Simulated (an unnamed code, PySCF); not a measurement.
H6Ge2, charge +1, doublet, geometry from GFN2-xTB (a state made from the parent by changing its charge; the spin is typed, not shown lowest), with bond 8-2 at 1.8 times its length. Base run: PySCF with CASSCF(3,4)/STO-3G.

Input for PySCF:
```python
from pyscf import gto, scf, mcscf
import numpy

mol = gto.Mole()
mol.atom = '''
    Ge   -1.294595    0.137472   -0.022406
    Ge    1.294595   -0.137472    0.022406
    H    -1.734633   -0.848542   -1.077297
    H    -1.487745    1.587919   -0.393282
    H    -1.710041   -0.215607    1.385214
    H     1.488261   -1.575909    0.437188
    H     1.738569    0.880335    1.044956
    H     2.034385    0.419226   -2.532126
'''
mol.basis = 'sto-3g'
mol.charge = 1
mol.spin = 1
mol.verbose = 4
mol.build()

mf = scf.ROHF(mol)
mf.kernel()
mc = mcscf.CASSCF(mf, 4, 3)
mc.fix_spin_(ss=0.75)
mc.kernel()
occ = numpy.linalg.eigvalsh(mc.fcisolver.make_rdm1(mc.ci, mc.ncas, mc.nelecas))[::-1]
ss = mc.fcisolver.spin_square(mc.ci, mc.ncas, mc.nelecas)[0]
print('natural occupations', occ.round(4), ' <S^2>', round(ss, 4))
```

Programs used: unnamed code, PySCF; a row that names a program was run with it.

Each row names what was changed in the base input (with any setting that the change needs).

| change | ΔE vs base (kcal/mol) | natural occupations | <S^2> of the state |
|---|---|---|---|
| base | 0.000 | 1.94 1.00 0.05 0.00 | 0.75 |
| solver = newton | 0.000 | 1.94 1.00 0.05 0.00 | 0.75 |
| orbitals = fixed (CASCI) | 2.34 | 1.95 1.00 0.04 0.01 | 0.75 |
| code = unnamed | (withheld) | - | - |
| active space = 3 electrons, 5 orbitals | -0.111 | 1.94 1.00 0.05 0.00 0.00 | 0.75 |
| state_average = 2 states | 1.74 | - | - |
| active space = 5 electrons, 6 orbitals | (withheld) | (withheld) | 0.75 |
| active space = 7 electrons, 5 orbitals | 0.548 | 2.00 2.00 1.95 1.00 0.05 | 0.75 |
| active space = 7 electrons, 9 orbitals | (withheld) | (withheld) | 0.75 |
| conv_tol = 1e-5 | 0.001 | 1.94 1.00 0.05 0.00 | 0.75 |
| correction = SC-NEVPT2 | -40.73 | 1.94 1.00 0.05 0.00 | 0.75 |

Task: Some entries are withheld; supply them.

Result: 
- code = unnamed, ΔE vs base (kcal/mol): -1.05
- active space = 5 electrons, 6 orbitals, ΔE vs base (kcal/mol): -11.30
- active space = 5 electrons, 6 orbitals, natural occupations: 1.97 1.94 1.00 0.05 0.03 0.01
- active space = 7 electrons, 9 orbitals, ΔE vs base (kcal/mol): -20.99
- active space = 7 electrons, 9 orbitals, natural occupations: 1.98 1.97 1.94 1.00 0.05 0.03 0.02 0.01 0.00

Active orbitals are taken around the Fermi level unless the row says otherwise; CASSCF can end in different local minima, and two programs can end on different orbitals. State-averaged rows give the lowest state.

Open shells are given as the SCF converged; they aren't shown to be the lowest states, and a large step between rows can be another state.
